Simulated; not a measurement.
Ionisation ladder of radon, from Rn22+ to Rn43+. Each ion is in the ground configuration listed by NIST, and IE = E(next ion) - E(this ion). All-electron calculation, Dirac Kohn-Sham, PBE, spin-unpolarised, spherical densities, point nucleus; open shells are shared between the two j in proportion to 2j + 1. Program: a radial shooting solver on a logarithmic mesh with Libxc functionals.

Rn22+: configuration [Kr] 4d10 4f14 5s2 5p2; E (hartree) -23433.3485; IE, Delta-SCF (eV) 604.96; IE, NIST (eV) 640; kind theory; error (eV) -35.0
Rn23+: configuration [Kr] 4d10 4f14 5s2 5p1; E (hartree) -23411.1167; IE, Delta-SCF (eV) 634.53; IE, NIST (eV) 680; kind theory; error (eV) -45.5
Rn24+: configuration [Kr] 4d10 4f14 5s2; E (hartree) -23387.7980; IE, Delta-SCF (eV) 751.32; IE, NIST (eV) 760; kind theory; error (eV) -8.7
Rn25+: configuration [Kr] 4d10 4f14 5s1; E (hartree) -23360.1877; IE, Delta-SCF (eV) 783.79; IE, NIST (eV) 800; kind theory; error (eV) -16.2
Rn26+: configuration [Kr] 4d10 4f14; E (hartree) -23331.3840; IE, Delta-SCF (eV) 902.79; IE, NIST (eV) 850; kind theory; error (eV) +52.8
Rn27+: configuration [Kr] 4d10 4f13; E (hartree) -23298.2070; IE, Delta-SCF (eV) 957.75; IE, NIST (eV) 920; kind theory; error (eV) +37.8
Rn28+: configuration [Kr] 4d10 4f12; E (hartree) -23263.0103; IE, Delta-SCF (eV) 1013.9; IE, NIST (eV) 980; kind theory; error (eV) +33.9
Rn29+: configuration [Kr] 4d10 4f11; E (hartree) -23225.7512; IE, Delta-SCF (eV) 1071.1; IE, NIST (eV) 1050; kind theory; error (eV) +21.1
Rn30+: configuration [Kr] 4d10 4f10; E (hartree) -23186.3878; IE, Delta-SCF (eV) 1129.5; IE, NIST (eV) 1110; kind theory; error (eV) +19.5
Rn31+: configuration [Kr] 4d10 4f9; E (hartree) -23144.8787; IE, Delta-SCF (eV) 1189.0; IE, NIST (eV) 1180; kind theory; error (eV) +9.0
Rn32+: configuration [Kr] 4d10 4f8; E (hartree) -23101.1831; IE, Delta-SCF (eV) 1249.6; IE, NIST (eV) 1250; kind theory; error (eV) -0.4
Rn33+: configuration [Kr] 4d10 4f7; E (hartree) -23055.2607; IE, Delta-SCF (eV) 1311.3; IE, NIST (eV) 1310; kind theory; error (eV) +1.3
Rn34+: configuration [Kr] 4d10 4f6; E (hartree) -23007.0715; IE, Delta-SCF (eV) 1374.0; IE, NIST (eV) 1390; kind theory; error (eV) -16.0
Rn35+: configuration [Kr] 4d10 4f5; E (hartree) -22956.5762; IE, Delta-SCF (eV) 1437.9; IE, NIST (eV) 1460; kind theory; error (eV) -22.1
Rn36+: configuration [Kr] 4d10 4f4; E (hartree) -22903.7356; IE, Delta-SCF (eV) 1502.7; IE, NIST (eV) 1520; kind theory; error (eV) -17.3
Rn37+: configuration [Kr] 4d10 4f3; E (hartree) -22848.5114; IE, Delta-SCF (eV) 1568.6; IE, NIST (eV) 1590; kind theory; error (eV) -21.4
Rn38+: configuration [Kr] 4d10 4f2; E (hartree) -22790.8652; IE, Delta-SCF (eV) 1635.6; IE, NIST (eV) 1660; kind theory; error (eV) -24.4
Rn39+: configuration [Kr] 4d10 4f1; E (hartree) -22730.7594; IE, Delta-SCF (eV) 1703.5; IE, NIST (eV) 1720; kind theory; error (eV) -16.5
Rn40+: configuration [Kr] 4d10; E (hartree) -22668.1567; IE, Delta-SCF (eV) 2049.6; IE, NIST (eV) 2033; kind theory; error (eV) +16.6
Rn41+: configuration [Kr] 4d9; E (hartree) -22592.8357; IE, Delta-SCF (eV) 2114.3; IE, NIST (eV) 2094; kind theory; error (eV) +20.3
Rn42+: configuration [Kr] 4d8; E (hartree) -22515.1367; IE, Delta-SCF (eV) 2179.6; IE, NIST (eV) 2158; kind theory; error (eV) +21.6
Rn43+: configuration [Kr] 4d7; E (hartree) -22435.0383; IE, Delta-SCF (eV) 2245.5; IE, NIST (eV) 2227; kind theory; error (eV) +18.5

Reference values: NIST Atomic Spectra Database (exp. = measured, semi-emp. = semi-empirical, theory = theoretical value adopted there). The ionisation energy per charge of the ion left behind rises most, in proportion, at Rn40+ ([Kr] 4d10), from 42.588 to 49.990 eV. Spin polarisation and multiplet splitting are left out, so open shells lie too high by an amount that depends on their filling. Sharing an open shell by 2j + 1 raises it above the true ground level by a part of the spin-orbit splitting, which enters the differences from NIST.

Beside tabulated values, note that spin-unpolarised runs miss the spin-polarisation part of the exchange energy of open shells.

Cost: 23 timed runs behind this took 0.15 to 0.2 s of wall time each (median 0.18 s), on one thread (processor not recorded).
